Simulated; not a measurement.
Consider the formal exchange of groups at the In–S bond: `C[O][In]([CH3])[SH]` + `CCC(C)CC(C)C` → `C[O][In]([CH3])[CH](C)C` + `CCC(C)CS`.

Computed with an electronic-structure code on PBE0-D4/def2-TZVP structures; ΔE is electronic, products minus reactants. CBS: MP2 limit from def2 TZ/QZ plus the TZ coupled-cluster correction, frozen cores. DFT in def2-TZVPP. B3LYP here is the variant with VWN-RPA as its local correlation; programs differ in this. Elements past krypton have def2 core potentials. For In outer-core shells are correlated without core-valence functions, which leaves a few kJ/mol of doubt a bond. One conformer a species, not always the lowest.

`C[O][In]([CH3])[SH]`:

Cartesian coordinates in Å:
```
C -1.130 1.325 -1.135
O -1.120 -0.061 -0.952
In 0.155 -0.998 0.255
C 1.600 0.098 1.381
S -0.315 -3.320 0.110
H -0.395 1.864 -0.517
H -2.118 1.735 -0.892
H -0.916 1.577 -2.182
H 2.050 -0.541 2.139
H 1.116 0.950 1.860
H 2.377 0.465 0.709
H -1.303 -3.093 -0.774
```

`CCC(C)CC(C)C`:

Z-matrix (Å, degrees):
```
C
C 1 1.520
H 1 1.092 2 111.0
H 1 1.094 2 111.0 3 119.6
H 1 1.092 2 112.1 3 -120.1
C 2 1.527 1 114.6 3 -174.9
H 2 1.098 1 109.7 3 62.6
H 2 1.094 1 108.5 3 -52.8
C 6 1.528 2 111.9 1 177.0
C 6 1.523 2 111.9 1 -59.8
H 6 1.098 2 107.6 1 58.2
C 9 1.527 6 117.3 2 -58.2
H 9 1.098 6 108.3 2 179.3
H 9 1.098 6 108.3 2 65.0
H 10 1.093 6 110.8 2 -178.5
H 10 1.095 6 110.7 2 -59.2
H 10 1.091 6 112.2 2 61.2
C 12 1.522 9 109.8 6 179.9
C 12 1.522 9 112.2 6 -56.7
H 12 1.097 9 108.5 6 62.7
H 18 1.095 12 110.7 9 62.9
H 18 1.093 12 111.4 9 -177.3
H 18 1.093 12 111.4 9 -56.8
H 19 1.092 12 112.1 9 62.7
H 19 1.095 12 110.7 9 -57.6
H 19 1.093 12 110.9 9 -177.0
```

`C[O][In]([CH3])[CH](C)C`:

```xyz
20

C    -1.890   -1.103    1.959
O    -0.835   -0.400    1.383
In   -0.393   -0.385   -0.580
C    -1.764   -1.600   -1.696
C     1.344    0.898   -0.713
C     2.481    0.294    0.101
C     0.983    2.289   -0.208
H    -1.521   -1.822    2.704
H    -2.576   -0.420    2.481
H    -2.495   -1.674    1.235
H    -1.540   -1.583   -2.762
H    -1.711   -2.628   -1.335
H    -2.780   -1.234   -1.537
H     1.641    0.959   -1.763
H     3.355    0.959    0.090
H     2.193    0.153    1.146
H     2.808   -0.675   -0.288
H     0.612    2.256    0.820
H     0.220    2.775   -0.822
H     1.867    2.940   -0.215
```

`CCC(C)CS`:

Cartesian coordinates in Å:
```
C -0.287 1.295 1.739
C 0.346 0.111 1.029
C -0.176 -0.123 -0.385
C 0.217 1.000 -1.337
C 0.316 -1.451 -0.952
S -0.257 -2.938 -0.089
H 0.086 1.382 2.762
H -0.077 2.241 1.235
H -1.374 1.182 1.794
H 0.172 -0.796 1.615
H 1.435 0.246 0.981
H -1.273 -0.168 -0.339
H 1.306 1.076 -1.415
H -0.179 0.826 -2.341
H -0.160 1.966 -0.996
H 0.054 -1.539 -2.008
H 1.408 -1.503 -0.892
H -1.556 -2.808 -0.402
```

CCSD(T)/CBS gives +136.4 kJ/mol.

Problem. Another level gave +127.9 kJ/mol. Which?
A. PBE/def2-TZVPP
B. B3LYP-D4/def2-TZVPP
C. ωB97M-V/def2-TZVPP
D. r2SCAN0-D4/def2-TZVPP

Solution. A. PBE 127.9, ωB97M-V 140.2, r2SCAN0-D4 144.6, B3LYP-D4 134.2 kJ/mol.

Largest T1 diagnostic among the species: 0.015.

At CCSD(T), def2-SVP lies +14.0 kJ/mol from the extrapolated value and def2-TZVPP +1.2 kJ/mol. From BLYP to BHLYP (50 % exact exchange), in def2-TZVPP and without D4, ΔE moves by +20.0 kJ/mol.

CCSD(T)/CBS has its own doubt, a few kJ/mol and more with outer-core shells, so smaller differences from it don't rank the levels.

Wall times of runs on species here (12 to 26 atoms): CCSD(T)/def2-SVP single point (4 runs), 2.4 to 11 s each on one NVIDIA H100 GPU, with 2 to 6 threads; r2SCAN0-D4/def2-TZVPP single point (4 runs), 2.2 to 4.2 s each on one NVIDIA H100 GPU, with 2 to 6 threads; B3LYP-D4/def2-TZVPP single point (4 runs), 2 to 6.5 s each on one NVIDIA H100 GPU, with 2 to 6 threads; wB97M-V/def2-TZVPP single point (4 runs), 3.5 to 11 s each on one NVIDIA H100 GPU, with 2 to 6 threads; CCSD(T)/def2-TZVPP single point (4 runs), 7.5 to 26 s each on one NVIDIA H100 GPU, with 2 to 6 threads; PBE0-D4/def2-TZVP vibrational analysis, 90 s on one NVIDIA H100 GPU, with 2 threads. The processor was AMD EPYC 7R13 (where recorded). Some hosts and some GPUs were shared, so the times are rough. The program was a development build.
